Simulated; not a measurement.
Reaction (ligand exchange at the Si–C bond): `OCC[SiH2]O` + `[OH][GeH2][OH]` → `O[SiH2][O][GeH2][OH]` + `CCO`

Calculated with an electronic-structure code (gas phase, PBE0-D4/def2-TZVP geometries, no zero-point term in ΔE). CCSD(T)/CBS adds triple-zeta CCSD(T) − MP2 to the extrapolated MP2 energy (def2 sets, frozen cores). Functionals use def2-TZVPP. B3LYP here is the variant with VWN-RPA as its local correlation; programs differ in this. For Ge outer-core shells are correlated without core-valence functions, which leaves a few kJ/mol of doubt a bond. Scalar relativity is left out up to krypton. One conformer a species, not always the lowest.

```csv
level,ΔE (kcal/mol),difference from CCSD(T)/CBS
PBE-D4,-25.9,3.3
r2SCAN-D4,-28.7,0.5
PBE0-D4,-27.2,2.0
B3LYP-D4,-29.5,-0.3
ωB97X-V,-28.6,0.6
ωB97M-V,-28.4,0.8
B2PLYP,-30.4,-1.2
PBE,-26.4,2.8
r2SCAN,-28.9,0.3
PBE0,-27.6,1.6
B3LYP,-30.4,-1.2
HF/def2-TZVPP,-35.2,-6.0
MP2/def2-TZVPP,-29.4,-0.2
SCS-MP2/def2-TZVPP,-30.6,-1.4
CCSD/def2-TZVPP,-30.2,-1.0
CCSD(T)/def2-TZVPP,-29.4,-0.2
HF/def2-QZVPP,-35.7,-6.5
MP2/def2-QZVPP,-29.5,-0.3
SCS-MP2/def2-QZVPP,-30.6,-1.4
HF/CBS(def2),-35.7,-6.5
MP2/CBS(def2),-29.2,0.0
CCSD/CBS(def2),-30.0,-0.8
CCSD(T)/CBS,-29.2,0
```

Largest T1 diagnostic among the species: 0.012.

The D4 term adds +0.9 kcal/mol with B3LYP and +0.4 kcal/mol with PBE0; it sums over pairs of atoms, weighted by their polarisabilities, and B3LYP, whose exchange is more repulsive, gets the larger term. In def2-TZVPP, CCSD(T) changes the Hartree–Fock value by +5.8 kcal/mol (the triples alone add +0.8 kcal/mol) and MP2 changes it by +5.7 kcal/mol. From PBE to PBE0 (25 % exact exchange), in def2-TZVPP and without D4, ΔE moves by −1.2 kcal/mol.

CCSD(T)/CBS has its own doubt, a few kJ/mol and more with outer-core shells, so smaller differences from it don't rank the levels.

Wall times of runs on species here (7 to 13 atoms): PBE-D4/def2-TZVPP single point (4 runs), 0.8 to 4 s each on 2 to 4 threads; B3LYP-D4/def2-TZVPP single point (4 runs), 1.1 to 9 s each on 2 to 4 threads; MP2/def2-QZVPP single point (4 runs), 5 to 31 s each on 2 to 4 threads, plus one NVIDIA H100 GPU for one of the runs; PBE0-D4/def2-TZVP vibrational analysis (2 runs), 27 to 63 s each on 2 threads. They ran on AMD EPYC 7R13 or Arm Neoverse V2 (where recorded). Some hosts and some GPUs were shared with other jobs. The program was a development build.
